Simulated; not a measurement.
Reactions of CH₉AlSi₃, SMILES `[SiH3][SiH2][SiH]1[CH2][AlH]1`.

Computed with an electronic-structure code on PBE0-D4/def2-TZVP structures; ΔE is electronic, products minus reactants. CBS: MP2 limit from def2 TZ/QZ plus the TZ coupled-cluster correction, frozen cores. This one scheme is used for every species. DFT in def2-TZVPP. Each species was taken in one conformer, which may not be the lowest. Close contacts that the SMILES don't draw, and that count in the energies: H···Al 1.99 Å in `[AlH2][SiH2][SiH]1C[SiH2]1`.

```csv
reaction,B2PLYP (kJ/mol),PBE0-D4 (kJ/mol),r2SCAN-D4 (kJ/mol),MP2/CBS(def2) (kJ/mol),CCSD(T)/CBS(def2) (kJ/mol)
`[SiH3][SiH2][SiH]1[CH2][AlH]1` + H–F → `F[SiH]1[CH2][AlH]1` + `[SiH3][SiH3]`,-117,-89,-105,-102,-102
`[SiH3][SiH2][SiH]1[CH2][AlH]1` + `BNC=C` → `BN(C=C)[SiH2][SiH3]` + `[CH2]1[AlH][SiH2]1`,-2,11,7,-10,-5
`[SiH3][SiH2][SiH]1[CH2][AlH]1` + `[CH3][AlH][SH]` → `[CH3][AlH][S][SiH3]` + `[SiH3][SiH]1[CH2][AlH]1`,-51,-45,-49,-61,-52
`[SiH3][SiH2][SiH]1[CH2][AlH]1` + H₂ → `[SiH3][SiH]1[CH2][AlH]1` + SiH₄,-20,-3,-5,-9,-11
`[SiH3][SiH2][SiH]1[CH2][AlH]1` + HCl → `Cl[SiH]1[CH2][AlH]1` + `[SiH3][SiH3]`,-81,-64,-72,-79,-73
`[SiH3][SiH2][SiH]1[CH2][AlH]1` + `CN[SiH2]F` → `CN([SiH3])[SiH2]F` + `[SiH3][SiH]1[CH2][AlH]1`,-42,-27,-34,-48,-42
`[SiH3][SiH2][SiH]1[CH2][AlH]1` → `[AlH2][SiH2][SiH]1C[SiH2]1`,-16,-30,-28,-27,-25
`[SiH3][SiH2][SiH]1[CH2][AlH]1` + H₂ → `[CH2]1[AlH][SiH2]1` + `[SiH3][SiH3]`,-7,11,10,10,4
`[SiH3][SiH2][SiH]1[CH2][AlH]1` + `[OH][Al]([OH])[Cl]` → `[OH][Al]([Cl])[O][SiH3]` + `[SiH3][SiH]1[CH2][AlH]1`,-104,-80,-91,-102,-98
`[SiH3][SiH2][SiH]1[CH2][AlH]1` + CH₄ → `C[SiH]1[CH2][AlH]1` + `[SiH3][SiH3]`,28,40,37,31,32
```

Largest T1 diagnostic: 0.014, for `[AlH2][SiH2][SiH]1C[SiH2]1`.

Wall-clock times of runs on species here (2 to 16 atoms): PBE0-D4/def2-TZVPP single point (21 runs), 0.05 to 12 s each on 2 to 4 threads, plus one NVIDIA H100 GPU for one of the runs; PBE0-D4/def2-TZVP vibrational analysis (17 runs), 0.15 s to 3.8 min each on 2 to 4 threads, plus one NVIDIA H100 GPU for one of the runs. They ran on various AMD EPYC, Arm Neoverse and Intel Xeon processors (where recorded). Some hosts and some GPUs were shared with other jobs. The program was a development build.
